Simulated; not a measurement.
Cf+, configuration [Rn] 5f10 7s1. Calculated with a radial shooting solver on a logarithmic mesh with Libxc functionals: scalar-relativistic Kohn-Sham, TASK exchange with Perdew-Wang LDA correlation, spin-unpolarised, spherical densities, finite nucleus; meta-GGA in the generalised Kohn-Sham scheme; Fermi nuclear charge, rms radius 5.84 fm (estimated from 0.836 A^(1/3) + 0.57 fm).

Unscreened Slater integrals over Kohn-Sham orbitals (cm^-1).

\begin{tabular}{lr}
integral & value \\ \hline
F0(7s,7s) & 52000 \\
F0(7s,5f) & 66692 \\
G3(7s,5f) & 3533.5 \\
F0(7s,6p) & 64711 \\
G1(7s,6p) & 5871.7 \\
F0(7s,6s) & 66122 \\
G0(7s,6s) & 2388.2 \\
F0(5f,5f) & 171600 \\
F2(5f,5f) & 83793 \\
F4(5f,5f) & 54319 \\
F6(5f,5f) & 39751 \\
F0(5f,6p) & 135910 \\
F2(5f,6p) & 59268 \\
G2(5f,6p) & 39166 \\
G4(5f,6p) & 28707 \\
F0(5f,6s) & 157920 \\
G3(5f,6s) & 48863 \\
F0(6p,6p) & 120360 \\
F2(6p,6p) & 65440 \\
F0(6p,6s) & 132290 \\
G1(6p,6s) & 80986 \\
F0(6s,6s) & 150470 \\
\end{tabular}

Derived for the open shells (J is the average intra-shell exchange parameter used in DFT+U). 5f: F4/F2 = 0.648, F6/F2 = 0.474, J = (286 F2 + 195 F4 + 250 F6)/6435 = 6914 cm^-1.

Run time: the calculation behind this took 0.19 s of wall time on one thread (processor not recorded).
